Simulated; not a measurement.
The structure below was handed to an optimiser as a first guess. [selenium dioxide]+ (intended: bonds O1–Se2, Se2–O3), every atom displaced at random, sigma 0.40 A.

```xyz
3

O     -0.7849    -0.3977     0.6708
Se     0.0646    -0.5639    -0.4076
O      0.7203     0.9617    -0.2633
```
Charge +1, spin multiplicity 2.

Task: Describe the outcome of relaxing it with PBE/def2-TZVP, unrestricted.

Result: After 6 energy evaluations the energy has fallen by 52.9 kcal/mol and the intended bonds are there. The end point (C2v): a local minimum, with the O–Se–O angle still close to a right angle, as in the start. It need not be the cation's ground state: no wider-angle structure or other electronic state was compared in this run.

Final geometry:
```xyz
3

O     -0.8981    -0.4252     0.7852
Se     0.1463    -0.5517    -0.4947
O      0.7518     0.9770    -0.2906
```

At the end point <S²> = 0.76. Bonds are judged by distance (1.2 times the sum of covalent radii, 1.32 for bridging hydrogen, 1.5 where pieces are held stiffly; atoms across a flat four-ring of two O, N, S or halogen bridges, and doubly bridged s-block atoms, are not joined).
